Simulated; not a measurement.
Molecule: 1,2,3,4-tetrahydro-1,4-disiline, C$_{4}$H$_{10}$Si$_{2}$ (charge 0, singlet). 
Coordinates optimised at B3LYP-D3(BJ)/def2-TZVP:
SMILES: C1=C[SiH2]CC[SiH2]1
```xyz
16

C      1.4791     0.8532    -0.1146
C      0.4052     1.6339    -0.3083
Si    -1.3665     1.0300    -0.2898
C     -1.3746    -0.8516    -0.3091
C     -0.3652    -1.4448     0.6996
Si     1.4080    -0.9751     0.2804
H      2.4650     1.3149    -0.1751
H      0.5716     2.6931    -0.5064
H     -2.0850     1.5810    -1.4666
H     -2.0526     1.5372     0.9281
H     -2.3871    -1.2114    -0.1048
H     -1.1342    -1.1837    -1.3242
H     -0.5842    -1.0844     1.7099
H     -0.4509    -2.5344     0.7418
H      2.3220    -1.2682     1.4134
H      1.8865    -1.7565    -0.8908
```

Basis-set convergence of Hartree-Fock and CCSD(T) correlation energies (hartree) with the program. Cores are frozen in the correlated levels unless marked. Spin-orbit coupling is left out. No relativistic terms.

```json
[
 {"basis": "aug-cc-pV(D+d)Z", "functions": "246", "E(HF)": "-735.17905", "E(corr, CCSD(T))": "-0.88682"},
 {"basis": "aug-cc-pV(T+d)Z", "functions": "524", "E(HF)": "(withheld)", "E(corr, CCSD(T))": "(withheld)"}
]
```

### Question
Complete the blanks.

### Answer

- aug-cc-pV(T+d)Z, E(HF): -735.24119
- aug-cc-pV(T+d)Z, E(corr, CCSD(T)): -1.03468
